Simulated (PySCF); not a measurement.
# NMR parameters of AlMe2(tfac)

AlMe2(tfac), C7H10AlF3O2, point group C1.

Geometry:
```tsv
atom	x (Å)	y (Å)	z (Å)
Al1	1.245	0.015	0.871
C2	0.968	-0.027	2.805
H3	-0.091	0.106	3.081
H4	1.543	0.759	3.322
H5	1.295	-0.991	3.231
C6	2.996	0.040	0.008
H7	2.929	-0.073	-1.087
H8	3.643	-0.773	0.379
H9	3.532	0.984	0.205
O10	0.166	1.347	0.111
C11	-0.874	1.240	-0.608
C12	-1.510	2.521	-1.040
C13	-1.421	0.000	-0.994
C14	-0.835	-1.202	-0.609
C15	-1.505	-2.502	-1.080
F16	-1.527	-2.553	-2.413
F17	-2.768	-2.545	-0.652
F18	-0.870	-3.565	-0.627
O19	0.199	-1.352	0.097
H20	-0.783	3.092	-1.638
H21	-1.733	3.127	-0.149
H22	-2.424	2.366	-1.624
H23	-2.319	-0.023	-1.609
```

GIAO calculations in PySCF on the PBE0-D3(BJ)/def2-SVP structure: isolated species, non-relativistic, equivalent atoms averaged; basis pcSseg-1 (pcSseg-2 on Al).

**Question.** Give the isotropic shieldings (ppm) with B3LYP, PBE, PBE0.

**Answer.** 
| atoms | environment | B3LYP | PBE | PBE0 |
| --- | --- | --- | --- | --- |
| Al1 | aluminium bonded to 2 C, 2 O | 400.1 | 392.3 | 407.3 |
| F16/F17/F18 | fluorine bonded to C | 260.9 | 248.6 | 264.9 |
| O10 | oxygen bonded to C, Al | -7.5 | -12.2 | -3.2 |
| O19 | oxygen bonded to C, Al | 29.7 | 26.3 | 34.8 |
| C11 | carbon bonded to 2 C, O | -26.1 | -17.5 | -19.9 |
| C14 | carbon bonded to 2 C, O | -4.5 | 2.3 | 1.6 |
| C15 | carbon bonded to C, 3 F | 53.6 | 51.5 | 61.0 |
| C13 | carbon bonded to 2 C, H | 76.7 | 77.0 | 82.2 |
| C12 | carbon bonded to C, 3 H | 150.1 | 150.8 | 155.3 |
| C2/C6 | carbon bonded to Al, 3 H | 192.0 | 192.7 | 196.6 |
| H23 | hydrogen on a carbon bonded to 2 C | 25.73 | 25.47 | 25.51 |
| H20/H21/H22 | hydrogen on a carbon bonded to C | 29.20 | 29.07 | 29.06 |
| H3/H4/H5/H7/H8/H9 | hydrogen on a carbon bonded to Al | 32.06 | 31.85 | 31.91 |
| HOMO–LUMO gap (eV) | – | 4.15 | 2.54 | 4.57 |

**Question.** And the chemical shifts, against references computed in the same way?

**Answer.** 
```
            atoms  nucleus, reference  B3LYP     PBE   PBE0
              Al1  27Al, [Al(H2O)6]3+  171.0   168.5  168.9
      F16/F17/F18          19F, CFCl3  -89.0  -103.9  -87.6
              O10            17O, H2O  341.5   346.8  337.7
              O19            17O, H2O  304.4   308.4  299.7
              C11            13C, TMS  205.3   197.5  204.3
              C14            13C, TMS  183.7   177.7  182.8
              C15            13C, TMS  125.6   128.6  123.5
              C13            13C, TMS  102.6   103.0  102.2
              C12            13C, TMS   29.1    29.2   29.1
            C2/C6            13C, TMS  -12.7   -12.7  -12.2
              H23             1H, TMS   5.66    5.73   5.76
      H20/H21/H22             1H, TMS   2.18    2.12   2.21
H3/H4/H5/H7/H8/H9             1H, TMS  -0.67   -0.65  -0.64
```

**Question.** Which part of the shielding of Al1 depends on the functional?

**Answer.** Diamagnetic: B3LYP 800, PBE 800, PBE0 799 ppm; paramagnetic: B3LYP -399, PBE -408, PBE0 -392 ppm. The diamagnetic part, set mainly by inner electrons, hardly moves; the paramagnetic part goes with low-lying magnetically allowed excitations and carries the spread.

The averaged F atoms aren't alike in the static structure (σ from 254 to 275 ppm); the average presumes fast exchange among these sites. Unscaled 19F shifts against computed CFCl3 carry errors that often reach 10 to 50 ppm. Unscaled 17O shifts of doubly bonded oxygen tend to come out too high, by tens of ppm or more. Experimental scales use liquid or dissolved standards, which lie at an offset from isolated H2O (liquid H2O: subtract about 36 ppm).

Wall-clock times with 23 atoms in the input: B3LYP/pcSseg-1 Al:pcSseg-2 NMR shielding, 48 s; PBE/pcSseg-1 Al:pcSseg-2 NMR shielding, 57 s; PBE0/pcSseg-1 Al:pcSseg-2 NMR shielding, 71 s. They ran on 2 threads of Intel Xeon Platinum 8488C. This isn't a like-for-like benchmark. The hosts were shared with other jobs, which can slow a run.
